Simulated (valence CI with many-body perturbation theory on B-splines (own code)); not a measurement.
## Level structure of Rg78+

Calculated by relativistic CI+MBPT: five valence electrons over a frozen Dirac-Fock core [Ar] 3d10, radial functions for each j: 9 s, 9 p, 8 d, 6 f, 3 g, 1 h, with the one-electron correlation potential Σ1 (screened to all orders), the two-electron term Σ2, the three-electron term Σ3, Breit, model QED; selected single and double excitations, second order for the rest (own B-spline code, finite nucleus).

The last digits are not significant, and no measured levels were compared; by estimate large intervals hold to a few tenths of a per cent, small ones and those within an open d or f shell to about a per cent. Among the levels kept, up to 610 cm⁻¹ of a level comes from second order outside the variational space, and about a tenth of that is noise between levels of different J, which matters for small intervals. The start configuration was taken from a lighter ion of the sequence.

Levels 46 to 63 of 63, with energies above the lowest level, (4s^2 4p1/2^2 4p3/2) J=3/2. "Leading %" is the weight of the configuration and term that name the level; weights of strongly mixed levels are sums over their largest components and can fall short. In the jj column 3d3/2^4 stands for four electrons in 3d with j = 3/2.

```csv
No.,Configuration,Term,J,E (× 10³ cm⁻¹),Leading %,Leading jj,g
46,4s2 4p 4d2,2D°,5/2,13315,21,4s^2 4p1/2 4d3/2 4d5/2 (86 %),1.027
47,4s2 4p 4d2,2H°,9/2,13319,43,4s^2 4p1/2 4d3/2 4d5/2 (74 %),0.990
48,4s2 4p 4d2,4D°,3/2,13362,40,4s^2 4p1/2 4d3/2 4d5/2 (94 %),1.123
49,4s2 4p 4d2,4P°,1/2,13385,49,4s^2 4p1/2 4d3/2 4d5/2 (99 %),1.772
50,4s2 4p2 4f,2G°,7/2,13504,47,4s^2 4p1/2 4p3/2 4f5/2 (84 %),0.936
51,4s2 4p2 4f,4G°,5/2,13504,40,4s^2 4p1/2 4p3/2 4f5/2 (84 %),0.917
52,4s2 4p2 4f,2F°,7/2,13521,17,4s^2 4p1/2 4p3/2 4f5/2 (52 %),1.076
53,4s2 4p2 4f,4F°,3/2,13524,70,4s^2 4p1/2 4p3/2 4f5/2 (96 %),0.564
54,4s2 4p2 4f,2F°,5/2,13543,36,4s^2 4p1/2 4p3/2 4f5/2 (61 %),1.015
55,4s 4p2 4d2,4F,3/2,13614,44,4s 4p1/2^2 4d3/2^2 (99 %),0.507
56,4s2 4p2 4f,2D°,3/2,13632,40,4s^2 4p1/2 4p3/2 4f5/2 (72 %),1.013
57,4s2 4p2 4f,2H°,9/2,13649,40,4s^2 4p1/2 4p3/2 4f5/2 (72 %),1.009
58,4s2 4p2 4f,2F°,5/2,13675,20,4s^2 4p1/2 4d3/2 4d5/2 (54 %),1.089
59,4s2 4p2 4f,2P°,1/2,13680,64,4s^2 4p1/2 4p3/2 4f5/2 (99 %),0.429
60,4s2 4p 4d2,2P°,3/2,13688,20,4s^2 4p1/2 4d3/2 4d5/2 (70 %),1.247
61,4s 4p2 4d2,4F,5/2,13695,22,4s 4p1/2^2 4d3/2^2 (99 %),1.039
62,4s2 4p 4d2,2F°,7/2,13759,19,4s^2 4p1/2 4d3/2 4d5/2 (46 %),1.120
63,4s 4p2 4d2,4P,1/2,13801,43,4s 4p1/2^2 4d3/2^2 (99 %),2.117
```

Where two levels of one J and parity lie close, their mixing, g and order are uncertain.

Time and hardware: the run behind this took 4.2 min of wall time on one thread of Arm Neoverse V1. The host was shared with other jobs.
